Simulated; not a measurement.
Results of a calculation; reference values are marked as such.
All-electron atom: Bk LXXXII in [Ne] 3s2 3p4. Code: a radial shooting solver on a logarithmic mesh with Libxc functionals. Model: Dirac Kohn-Sham, BLYP, spin-unpolarised, spherical densities, finite nucleus; open shells fill j = l - 1/2 first; Fermi nuclear charge, rms radius 5.82 fm (estimated from 0.836 A^(1/3) + 0.57 fm).

Normalised radial functions P(r) = r R(r) (large component), r in bohr:

r	2p3/2	3p1/2
0.001217	0.0375	0.1735
0.001362	0.0459	0.1918
0.001511	0.0554	0.2107
0.001676	0.0668	0.2317
0.001875	0.0816	0.2569
0.002081	0.0981	0.2831
0.002327	0.1196	0.3147
0.002582	0.1435	0.3475
0.002865	0.1719	0.3841
0.003205	0.2086	0.4282
0.003556	0.2492	0.4739
0.003977	0.3012	0.5289
0.004413	0.3583	0.5858
0.004897	0.4254	0.6488
0.005477	0.5102	0.7239
0.006078	0.6024	0.8007
0.006798	0.7178	0.8912
0.007543	0.8418	0.9825
0.00837	0.9833	1.0804
0.009362	1.1570	1.1926
0.01039	1.3390	1.3016
0.01162	1.5580	1.4222
0.01289	1.7825	1.5344
0.01431	2.0263	1.6430
0.016	2.3076	1.7506
0.01775	2.5823	1.8357
0.0197	2.8643	1.8993
0.02204	3.1676	1.9343
0.02445	3.4390	1.9257
0.02735	3.7069	1.8607
0.03035	3.9194	1.7382
0.03367	4.0829	1.5467
0.03766	4.1887	1.2559
0.04179	4.2087	0.9042
0.04674	4.1353	0.4404
0.05186	3.9740	-0.0592
0.05755	3.7247	-0.6076
0.06437	3.3674	-1.2232
0.07142	2.9698	-1.7827
0.07989	2.4965	-2.3269
0.08864	2.0426	-2.7359
0.09836	1.6022	-3.0153
0.11	1.1704	-3.1419
0.1221	0.8283	-3.0867
0.1365	0.5349	-2.8524
0.1515	0.3332	-2.5034
0.1681	0.1932	-2.0734
0.188	0.0982	-1.5792
0.2086	0.0478	-1.1440
0.2334	0.0197	-0.7450
0.259	0.0077	-0.4604
0.2873	0.0027	-0.2606
0.3214	0.0007	-0.1267
0.3566	0.0002	-0.0582
0.3989	0.0000	-0.0222
0.4426	0.0000	-0.0079

2p3/2: eigenvalue -26741 eV, 0 radial nodes, <r> = 0.0520 bohr, 90 % of the charge inside 0.0844 bohr. 3p1/2: eigenvalue -12681.7 eV, 1 radial node at r = 0.0513 bohr, <r> = 0.119 bohr, 90 % of the charge inside 0.179 bohr.

Timing: the calculation behind this took 0.05 s (wall time) on one thread (processor not recorded).
